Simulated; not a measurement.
Values are calculated unless marked as measured or tabulated.
Problem. The table gives one normalised radial function P(r) = r R(r) of Pu12+ in [Hg] 6p2 (r in bohr). Code: a radial shooting solver on a logarithmic mesh with Libxc functionals. Model: scalar-relativistic Kohn-Sham, PBE, spin-polarised, spherical densities, finite nucleus; open shells are filled with parallel spins first (spin-orbit coupling, left out, can overturn this in heavy ions); Fermi nuclear charge, rms radius 5.8948 fm.

r            P
0.0009424   0.0029
0.001257    0.0045
0.001676    0.0072
0.002236    0.0113
0.002958    0.0174
0.003946    0.0271
0.005263    0.0416
0.006963    0.0620
0.009287    0.0911
0.01239     0.1287
0.01652     0.1718
0.02186     0.2092
0.02916     0.2234
0.03889     0.1834
0.05145     0.0688
0.06862    -0.1154
0.09153    -0.2800
0.1221     -0.2731
0.1615     -0.0179
0.2154      0.3370
0.2873      0.3910
0.3802     -0.0333
0.5071     -0.5568
0.6763     -0.4818
0.902       0.2797
1.193       0.9625
1.592       0.9503
2.123       0.4535
2.809       0.1072
3.747       0.0097

Which n and l does it have? It may be an empty orbital.

Solution. n = 6, l = 1: the number of nodes gives n - l - 1 = 4, the rise at small r (about r^(l+1), flatter next to the nucleus through relativity) gives l, and the extent must fit the shell. The curve is that of 6p up; the table hardly tells the two spins apart. 6p up: eigenvalue -183.83 eV, 4 radial nodes at r = 0.0578, 0.164, 0.374, 0.823 bohr, <r> = 1.40 bohr, 90 % of the charge inside 1.95 bohr.

Run time: the calculation behind this took 0.28 s on one thread (processor not recorded).
